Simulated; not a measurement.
The numbers below are computed, except where a source is named.
The nuclear charge of neutral hassium is varied continuously with 108 electrons held in [Rn] 5f14 6d6 7s2. Level of theory: Dirac Kohn-Sham, LDA (Slater exchange, Perdew-Wang correlation), spin-unpolarised, spherical densities, point nucleus; open shells fill j = l - 1/2 first (a radial shooting solver on a logarithmic mesh with Libxc functionals). By the Hellmann-Feynman theorem dE/dZ = E(electron-nucleus)/Z, the electronic potential at the nucleus.

Z      E (hartree)  E(electron-nucleus)/Z (hartree)   HOMO  e(HOMO) (eV)  <r> HOMO (bohr)
107.8  -42726.3567                         -1085.77  6d5/2        -2.655            2.283
107.9  -42835.0480                         -1088.05  6d5/2        -3.484            2.243
108    -42943.9675                         -1090.34  6d5/2        -4.340            2.207
108.1  -43053.1158                         -1092.63  6d5/2        -5.223            2.174
108.2  -43162.4937                         -1094.93  6d5/2        -6.131            2.143
108.3  -43272.1017                         -1097.23  6d5/2        -7.062            2.114
108.4  -43381.9407                         -1099.55  6d5/2        -8.017            2.087
108.5  -43492.0112                         -1101.87  6d5/2        -8.993            2.061
108.6  -43602.3141                         -1104.19  6d5/2        -9.991            2.037
108.7  -43712.8500                         -1106.53  6d5/2       -11.009            2.014
108.8  -43823.6197                         -1108.87  6d5/2       -12.047            1.992
108.9  -43934.6238                         -1111.22  6d5/2       -13.105            1.971
109    -44045.8632                         -1113.57  6d5/2       -14.181            1.951

The central difference of E at Z = 108 is -1090.339 hartree, to compare with the third column; the second derivative is -22.9 hartree.

Cost: 13 timed runs behind this needed 0.29 to 0.31 s of wall time each (median 0.3 s), on one thread (processor not recorded).
